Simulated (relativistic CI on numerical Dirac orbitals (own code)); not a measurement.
Line list: Electric-dipole lines, Bh²²⁺

Calculated at this level of theory: Dirac-Coulomb-Breit CI, orbitals from a KLI potential per configuration, a model potential for QED, unscaled Slater integrals (own radial code, finite nucleus).

CI space (outside the closed core [Xe] 4f14 5d10): 5f5 6s2, 5f7, 5f6 6s, 5f5 6s 6p, 5f4 6s2 6p, 5f4 6s2 5g, 5f4 6s2 7s, 5f4 6s2 8s. Double excitations out of closed p, d and f shells are left out; levels of such configurations are missing from the list, as are those of other unlisted configurations, and high levels can miss mixing partners.

| λ vac (nm) | Lower | Upper | A (s⁻¹) | log gf | S velocity/length |
| --- | --- | --- | --- | --- | --- |
| 36.009 | 5f5 6s2 4G°_5/2 [1] | 5f6 6s 2D_3/2 [400] | 1.11e+07 | -3.06 | 0.95 |
| 36.436 | 5f5 6s2 4G°_5/2 [1] | 5f6 6s 4H_7/2 [387] | 1.02e+07 | -2.79 | 0.43 |
| 36.675 | 5f5 6s2 4G°_5/2 [1] | 5f6 6s 4P_5/2 [380] | 5.89e+07 | -2.15 | 0.41 |
| 36.928 | 5f5 6s2 4G°_5/2 [1] | 5f6 6s 6F_3/2 [375] | 2.91e+07 | -2.62 | 0.59 |
| 37.365 | 5f5 6s2 4G°_5/2 [1] | 5f6 6s 4G_5/2 [361] | 1.82e+08 | -1.64 | 0.23 |
| 37.580 | 5f5 6s2 4G°_5/2 [1] | 5f5 6s 6p 6H_5/2 [353] | 2.89e+08 | -1.44 | 0.25 |
| 37.749 | 5f5 6s2 4G°_5/2 [1] | 5f6 6s 4F_5/2 [347] | 2.12e+07 | -2.57 | 0.43 |
| 38.400 | 5f5 6s2 4G°_5/2 [1] | 5f6 6s 4H_7/2 [327] | 9.85e+06 | -2.76 | 0.65 |
| 39.493 | 5f5 6s2 4G°_5/2 [1] | 5f6 6s 6F_5/2 [303] | 2.59e+07 | -2.44 | 0.55 |
| 39.617 | 5f5 6s2 4G°_5/2 [1] | 5f6 6s 4H_7/2 [302] | 4.12e+06 | -3.11 | 1.70 |
| 39.732 | 5f5 6s2 4G°_5/2 [1] | 5f6 6s 6G_5/2 [298] | 8.99e+06 | -2.89 | 0.42 |
| 40.194 | 5f5 6s2 4G°_5/2 [1] | 5f6 6s 4G_5/2 [290] | 7.19e+06 | -2.98 | 1.45 |
| 40.273 | 5f5 6s2 4G°_5/2 [1] | 5f6 6s 4H_7/2 [288] | 1.50e+07 | -2.53 | 0.54 |
| 40.468 | 5f5 6s2 6H°_7/2 [2] | 5f6 6s 4H_9/2 [389] | 3.97e+06 | -3.01 | 0.31 |
| 41.531 | 5f5 6s2 6H°_5/2 [3] | 5f6 6s 4H_7/2 [387] | 6.80e+06 | -2.85 | 0.83 |
| 41.949 | 5f5 6s2 6H°_7/2 [2] | 5f5 6s 6p 6H_5/2 [353] | 5.72e+07 | -2.04 | 0.36 |
| 42.501 | 5f5 6s2 4G°_5/2 [1] | 5f6 6s 6H_7/2 [253] | 3.50e+06 | -3.12 | 0.42 |
| 42.665 | 5f5 6s2 6H°_7/2 [2] | 5f6 6s 4F_9/2 [332] | 4.19e+06 | -2.94 | 0.37 |
| 42.974 | 5f5 6s2 6H°_7/2 [2] | 5f6 6s 4H_7/2 [327] | 6.17e+06 | -2.86 | 0.83 |
| 43.024 | 5f5 6s2 6H°_5/2 [3] | 5f5 6s 6p 6H_5/2 [353] | 2.09e+07 | -2.46 | 0.22 |
| 43.346 | 5f5 6s2 4G°_5/2 [1] | 5f6 6s 6H_5/2 [237] | 8.74e+06 | -2.83 | 0.31 |
| 44.487 | 5f5 6s2 4G°_5/2 [1] | 5f6 6s 6G_3/2 [220] | 7.39e+06 | -3.06 | 2.27 |
| 44.866 | 5f5 6s2 6F°_7/2 [9] | 5f6 6s 4G_9/2 [391] | 7.15e+06 | -2.67 | 0.59 |
| 48.185 | 5f5 6s2 2L°_15/2 [7] | 5f6 6s 2L_17/2 [316] | 2.22e+06 | -2.86 | 1.17 |
| 53.437 | 5f5 6s2 2L°_15/2 [7] | 5f6 6s 6I_17/2 [257] | 2.91e+06 | -2.65 | 2.35 |
| 56.115 | 5f5 6s2 6H°_7/2 [2] | 5f6 6s 4G_9/2 [182] | 2.10e+06 | -3.00 | 1.49 |
| 56.241 | 5f5 6s2 4I°_13/2 [10] | 5f6 6s 4K_15/2 [245] | 2.30e+06 | -2.76 | 3.54 |
| 58.499 | 5f5 6s2 6H°_11/2 [8] | 5f6 6s 6I_13/2 [214] | 2.13e+06 | -2.81 | 4.13 |
| 61.944 | 5f5 6s2 4G°_11/2 [13] | 5f6 6s 4H_13/2 [246] | 1.87e+06 | -2.82 | 2.87 |
| 62.926 | 5f5 6s2 4M°_15/2 [17] | 5f6 6s 6I_17/2 [257] | 2.82e+06 | -2.52 | 2.22 |

Terms are leading LS components. Brackets give the number of a level in order of energy, since labels repeat. The list gives strong lines, with weight on those to low levels, among the lowest 400 of 5972 levels, so that lines to higher ones, which can be the strongest, are missing. Levels whose partners in the same complex of configurations lie outside the list can be far off, and so can their lines. Rates are taken at the computed energies, electric ones in the length gauge. A velocity-to-length ratio far from 1 marks an uncertain rate.

At this charge transitions that keep the count of f electrons are usually good to a few per cent. Terms inside the open d or f shell come out 10 to 20 % too wide with unscaled integrals. Levels that differ in their count of f electrons can be misplaced by several ten thousand cm⁻¹, since the correlation energy of f electrons is missing or only estimated; rates across such gaps can be off by orders of magnitude.

From the table, what is the radiative lifetime of 5f5 6s 6p 6H_5/2?

The listed rates from this level add up to about 3.67e+08 s⁻¹, 99 % of its decay; with all channels τ = 2.69e-09 s.

LS names give the leading component of a level, which can be under half, so a name can repeat, a term be missing and a line seem to break the LS rules.

Timing: the run behind this needed 8.2 s of wall time on one thread of AMD EPYC 7R43 (Zen 3). The host was shared, so the time is rough.
